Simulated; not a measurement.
Values are calculated unless marked as measured or tabulated.
All-electron atom: Nd XII in [Kr] 4d10 4f1 5s1.5 5f0.5 (fractional occupations, a model configuration).

Level of theory: Dirac Kohn-Sham, XLYP, spin-unpolarised, spherical densities, finite nucleus; open shells fill j = l - 1/2 first; Fermi nuclear charge, rms radius 4.9123 fm (a radial shooting solver on a logarithmic mesh with Libxc functionals).

Energy parts (eV):
total: -261140.59
kinetic: 281678.50
electron-nucleus: -628395.02
Hartree: 91503.02
exchange-correlation: -5927.09

Orbitals (lengths in bohr, moments of r in powers of bohr; <r^-3> diverges for s and p1/2):
| orbital | occ. | eigenvalue (eV) | <r^-3> | <r^4> | <r^2> | small-component weight |
|---|---|---|---|---|---|---|
| 1s1/2 | 2 | -43563.76 | - | 1.526e-06 | 0.0007598 | 4.95e-02 |
| 2s1/2 | 2 | -7207.805 | - | 0.0002479 | 0.01197 | 1.08e-02 |
| 2p1/2 | 2 | -6830.329 | - | 0.0001551 | 0.008748 | 1.09e-02 |
| 2p3/2 | 4 | -6309.977 | 7954 | 0.0001966 | 0.01000 | 1.02e-02 |
| 3s1/2 | 2 | -1717.970 | - | 0.009909 | 0.08089 | 3.36e-03 |
| 3p1/2 | 2 | -1556.668 | - | 0.009141 | 0.07590 | 3.30e-03 |
| 3p3/2 | 4 | -1452.743 | 1635 | 0.01092 | 0.08323 | 3.10e-03 |
| 3d3/2 | 4 | -1171.549 | 270.4 | 0.008183 | 0.06750 | 2.98e-03 |
| 3d5/2 | 6 | -1149.090 | 244.1 | 0.008648 | 0.06957 | 2.93e-03 |
| 4s1/2 | 2 | -492.4873 | - | 0.2372 | 0.4058 | 1.07e-03 |
| 4p1/2 | 2 | -431.0472 | - | 0.2696 | 0.4275 | 1.01e-03 |
| 4p3/2 | 4 | -407.6144 | 370.6 | 0.3170 | 0.4641 | 9.47e-04 |
| 4d3/2 | 4 | -305.8624 | 52.89 | 0.4296 | 0.5241 | 8.10e-04 |
| 4d5/2 | 6 | -301.5500 | 47.37 | 0.4504 | 0.5370 | 7.94e-04 |
| 4f5/2 | 1 | -181.8799 | 7.768 | 0.8959 | 0.6997 | 5.45e-04 |
| 4f7/2 | 0 | -181.2200 | 7.595 | 0.9117 | 0.7064 | 5.40e-04 |
| 5s1/2 | 1.5 | -197.6966 | - | 4.143 | 1.737 | 3.43e-04 |
| 5p1/2 | 0 | -176.2597 | - | 5.220 | 1.943 | 3.13e-04 |
| 5p3/2 | 0 | -170.4665 | 92.78 | 5.913 | 2.070 | 2.99e-04 |
| 5f5/2 | 0.5 | -98.1597 | 2.080 | 22.43 | 3.947 | 1.81e-04 |
| 5f7/2 | 0 | -97.9782 | 2.044 | 22.63 | 3.965 | 1.80e-04 |
| 6s1/2 | 0 | -108.3305 | - | 37.87 | 5.341 | 1.61e-04 |

The highest occupied level is 5f5/2 at -98.160 eV. The configuration is held as typed, so some empty levels lie below it. Summed over all electrons, <r^2> = 15.54 bohr^2, which gives a Langevin (diamagnetic) susceptibility term of -12.3 x 10^-6 cm^3/mol. The electron density at the nucleus is 4.54e+05 e/bohr^3. The density falls to 0.001 e/bohr^3 at r = 2.82 bohr.

Timing: the calculation behind this took 0.16 s (wall time) on one thread (processor not recorded).
